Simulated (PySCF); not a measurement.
**Name the molecule from its bond curve**

A diatomic of charge 0 contains At. Its doublet curve at PBE0 in a triple-zeta basis (scalar-relativistic core potentials, PySCF), in eV from the separated fragments:

R (Å), E (eV) and a bar:
```
    1.838     -1.732 ##########################
    1.923     -2.315 ###########
    2.009     -2.629 ###
    2.073     -2.737 #
    2.137     -2.763 
    2.201     -2.728 #
    2.287     -2.612 ####
    2.393     -2.391 ##########
    2.522     -2.064 ##################
    2.693     -1.592 ##############################
```

The fit gives ωe = 607 cm⁻¹ and the rotational constant Bₑ = 0.3274 cm⁻¹.

Problem. Which atom is the partner?

Solution. The minimum lies at 2.130 Å, so the reduced mass is 16.8576 u Å² cm⁻¹/(Bₑ·Re²) = 11.35 u. With At at 209.99 u the partner weighs about 12.0 u: C. The molecule is AtC.

Spin–orbit coupling is left out, which matters for elements this heavy, above all for dissociation energies. The state was picked by a PBE0 search and need not be the measured ground state.
